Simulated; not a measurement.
Db4+, configuration [Rn] 5f14 6d1.

Calculated with a radial shooting solver on a logarithmic mesh with Libxc functionals: scalar-relativistic Kohn-Sham, AM05, spin-polarised, spherical densities, point nucleus; open shells are filled with parallel spins first (spin-orbit coupling, left out, can overturn this in heavy ions).

Energy parts (eV):
total: -1074821.69
kinetic: 1365622.12
electron-nucleus: -2811002.71
Hartree: 386498.59
exchange-correlation: -15939.69

Orbitals (lengths in bohr, moments of r in powers of bohr; r(90%) holds 90 % of the orbital's charge):
orbital  occ.  eigenvalue (eV)  r(90%)   <1/r>       <r^4>
1s down     1        -162306.6  0.0208   161.9   9.197e-08
1s up       1        -162306.6  0.0208   161.9   9.197e-08
2s up       1        -32066.88  0.0728   38.12  0.00001171
2s down     1        -32066.85  0.0728   38.12  0.00001171
2p up       3        -25032.42  0.0743   28.71  0.00001277
2p down     3        -25032.40  0.0743   28.71  0.00001277
3s up       1        -8454.745   0.177   13.76   0.0004143
3s down     1        -8454.737   0.177   13.76   0.0004143
3p up       3        -6561.043   0.192   11.19   0.0005663
3p down     3        -6561.035   0.192   11.19   0.0005663
3d up       5        -5272.273   0.181   10.19   0.0004481
3d down     5        -5272.257   0.181   10.19   0.0004481
4s up       1        -2346.745   0.367   6.023    0.007888
4s down     1        -2346.726   0.367   6.023    0.007888
4p up       3        -1733.295   0.409   5.036     0.01207
4p down     3        -1733.276   0.409   5.036     0.01207
4d up       5        -1242.386   0.431   4.530     0.01472
4d down     5        -1242.364   0.431   4.530     0.01472
4f up       7        -761.9448   0.429   4.186     0.01415
4f down     7        -761.9252   0.429   4.186     0.01415
5s up       1        -593.5744   0.723   2.820      0.1215
5s down     1        -593.5324   0.723   2.820      0.1215
5p up       3        -393.5350   0.836   2.348      0.2154
5p down     3        -393.5003   0.836   2.348      0.2154
5d up       5        -220.8922   0.977   1.984      0.3978
5d down     5        -220.8566   0.977   1.984      0.3973
6s up       1        -124.4648    1.56   1.216       2.619
6s down     1        -124.1972    1.56   1.219       2.593
6p up       3         -76.3106    1.98  0.9360       6.693
6p down     3         -75.7337    1.97  0.9405       6.587
5f up       7         -63.3082    1.39   1.470       1.666
5f down     7         -63.1634    1.38   1.473       1.631
6d up       1         -38.5051    2.84  0.6472       27.80
7s up       0         -38.0959    3.49  0.5132       65.09
6d down     0         -37.5992    2.86  0.6485       28.34
7s down     0         -37.2389    3.53  0.5077       67.95
7p up       0         -27.1657    4.41  0.4050       165.5
6f up       0         -16.6093    5.35  0.3343       341.3

The highest occupied level is 6d up at -38.505 eV. Summed over all electrons, <r^2> = 44.39 bohr^2, which gives a Langevin (diamagnetic) susceptibility term of -35.2 x 10^-6 cm^3/mol. Spin moment in Bohr magnetons: 1.

The calculation behind this took 0.46 s of wall time on one thread of AMD EPYC 7R43. The host was shared with other jobs.
